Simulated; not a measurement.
Species: Bh III. Configuration: [Rn] 5f14 6d4 7s1. Calculated with a radial shooting solver on a logarithmic mesh with Libxc functionals: Dirac Kohn-Sham, revPBE, spin-unpolarised, spherical densities, finite nucleus; open shells are shared between the two j in proportion to 2j + 1; Fermi nuclear charge, rms radius 5.97 fm (estimated from 0.836 A^(1/3) + 0.57 fm).

Unscreened Slater integrals over Kohn-Sham orbitals (eV). Large and small components are both included. Empty in this configuration: 7p1/2.

\begin{tabular}{lr}
integral & value \\ \hline
F0(6d5/2,6d5/2) & 12.162 \\
F2(6d5/2,6d5/2) & 6.4604 \\
F4(6d5/2,6d5/2) & 4.3035 \\
F0(6d5/2,7s1/2) & 10.441 \\
G2(6d5/2,7s1/2) & 4.0669 \\
F0(6d5/2,6d3/2) & 12.522 \\
F2(6d5/2,6d3/2) & 6.6339 \\
G2(6d5/2,6d3/2) & 6.6065 \\
G4(6d5/2,6d3/2) & 4.4056 \\
F0(6d5/2,5f7/2) & 15.275 \\
F2(6d5/2,5f7/2) & 4.4078 \\
F4(6d5/2,5f7/2) & 2.1781 \\
G1(6d5/2,5f7/2) & 1.6923 \\
G3(6d5/2,5f7/2) & 1.4375 \\
G5(6d5/2,5f7/2) & 1.1338 \\
F0(6d5/2,7p1/2) & 9.2741 \\
G3(6d5/2,7p1/2) & 2.3588 \\
F0(7s1/2,7s1/2) & 9.4898 \\
F0(7s1/2,6d3/2) & 10.632 \\
G2(7s1/2,6d3/2) & 3.7052 \\
F0(7s1/2,5f7/2) & 12.030 \\
G3(7s1/2,5f7/2) & 0.58954 \\
F0(7s1/2,7p1/2) & 8.6533 \\
G1(7s1/2,7p1/2) & 5.7672 \\
F0(6d3/2,6d3/2) & 12.925 \\
F2(6d3/2,6d3/2) & 6.8701 \\
F0(6d3/2,5f7/2) & 16.117 \\
F2(6d3/2,5f7/2) & 4.9621 \\
G3(6d3/2,5f7/2) & 1.7487 \\
G5(6d3/2,5f7/2) & 1.3666 \\
F0(6d3/2,7p1/2) & 9.3995 \\
G1(6d3/2,7p1/2) & 2.9029 \\
F0(5f7/2,5f7/2) & 29.244 \\
F2(5f7/2,5f7/2) & 14.754 \\
F4(5f7/2,5f7/2) & 9.7587 \\
F6(5f7/2,5f7/2) & 7.2188 \\
F0(5f7/2,7p1/2) & 10.331 \\
G4(5f7/2,7p1/2) & 0.39923 \\
F0(7p1/2,7p1/2) & 8.0435 \\
\end{tabular}

The run behind this needed 0.22 s of wall time on one thread of Intel Xeon Platinum 8375C. The host was shared, so the time is rough.
